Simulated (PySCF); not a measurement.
Job file and geometry (Å, from GFN2-xTB) of an NMR shielding run on `CO/C(=[CH]\[AlH2])O[SiH3]`, C$_{3}$H$_{9}$AlO$_{2}$Si, GIAO PBE0/pcSseg-1 NMR shielding, non-relativistic, gas phase in PySCF 2.14.0, density-fitted response routines; density fitting, a coarse starting grid and PySCF grid level 2 are the driver's defaults:

```
$ OMP_NUM_THREADS=1 python probes_run.py task.json out

{"job": {"kind": "nmr", "xc": "PBE0", "basis": "pcSseg-1"}, "charge": 0, "multiplicity": 1}
C      0.155192     2.064956    -0.583244
O      0.772513     0.797548    -0.516693
C      0.079708    -0.263003     0.032131
C      0.791991    -1.388996     0.029931
Al     2.460994    -0.689396    -0.820039
O     -1.153191     0.028787     0.456540
Si    -2.284518    -0.924930     1.154283
H      0.885032     2.728384    -1.043301
H     -0.750497     2.024334    -1.194827
H     -0.099825     2.426873     0.416769
H      0.339855    -2.283901     0.438083
H      3.536154    -1.770982    -0.996996
H      3.011591     0.658575    -1.368220
H     -3.326696     0.076451     1.323280
H     -2.650874    -2.011291     0.247138
H     -1.775027    -1.464464     2.413754
```

**Question.** What does the program print?

**Answer.** 
```
coarse grid: 14264 points
cycle   1  E = -801.2845397820  dE =  8.834e-01  |g| = 7.876e-01  |ddm| = 3.583e+00
cycle   2  E = -801.2049682390  dE =  7.957e-02  |g| = 1.021e+00  |ddm| = 1.178e+00
cycle   3  E = -801.4028742443  dE = -1.979e-01  |g| = 7.232e-02  |ddm| = 6.933e-01
cycle   4  E = -801.4037943713  dE = -9.201e-04  |g| = 3.445e-02  |ddm| = 8.169e-02
cycle   5  E = -801.4040499730  dE = -2.556e-04  |g| = 1.052e-02  |ddm| = 3.630e-02
cycle   6  E = -801.4040680587  dE = -1.809e-05  |g| = 4.345e-03  |ddm| = 9.969e-03
cycle   7  E = -801.4040725585  dE = -4.500e-06  |g| = 6.995e-04  |ddm| = 4.196e-03
final grid: 128208 points
cycle   8  E = -801.4649459313  dE = -1.580e-05  |g| = 1.236e-02  |ddm| = 2.297e-02
cycle   9  E = -801.4649071083  dE =  3.882e-05  |g| = 1.902e-02  |ddm| = 1.814e-02
cycle  10  E = -801.4649724561  dE = -6.535e-05  |g| = 1.988e-03  |ddm| = 1.246e-02
cycle  11  E = -801.4649734436  dE = -9.876e-07  |g| = 2.842e-04  |ddm| = 1.878e-03
cycle  12  E = -801.4649734588  dE = -1.515e-08  |g| = 9.998e-05  |ddm| = 2.667e-04
cycle  13  E = -801.4649734610  dE = -2.267e-09  |g| = 2.661e-05  |ddm| = 9.017e-05
cycle  14  E = -801.4649734612  dE = -1.169e-10  |g| = 1.067e-05  |ddm| = 2.357e-05
converged SCF energy = -801.4649734612

GIAO shielding tensors (ppm)
atom      isotropic    diamagn.    paramagn.     s11        s22        s33       span
  0 C      135.360     244.330    -108.970    106.659    119.166    180.255     73.596
  1 O      216.677     403.675    -186.998    138.703    170.721    340.608    201.905
  2 C       14.710     253.536    -238.826   -105.497     67.080     82.547    188.045
  3 C      104.017     257.794    -153.777     25.465    122.076    164.511    139.047
  4 Al     321.796     793.376    -471.580    238.649    281.747    444.992    206.343
  5 O      226.488     403.167    -176.678    129.986    256.890    292.590    162.605
  6 Si     386.334     880.694    -494.361    348.171    353.039    457.791    109.620
  7 H       28.073      29.116      -1.043     24.080     26.417     33.722      9.642
  8 H       28.152      30.117      -1.965     24.399     26.171     33.886      9.487
  9 H       28.154      30.123      -1.970     24.406     26.178     33.877      9.471
 10 H       27.504      32.545      -5.041     25.135     26.080     31.297      6.162
 11 H       26.221      28.341      -2.120     23.623     24.323     30.717      7.093
 12 H       26.002      29.571      -3.569     22.595     27.088     28.323      5.727
 13 H       26.836      29.492      -2.656     23.039     25.717     31.753      8.713
 14 H       26.691      29.535      -2.844     23.633     25.025     31.416      7.783
 15 H       26.693      29.541      -2.848     23.637     25.029     31.413      7.776
```

Size and cost of the density-fitted run: 178 basis functions, 95 s wall time on 1 thread of an Intel Xeon, shared host; peak memory 0.82 GiB.
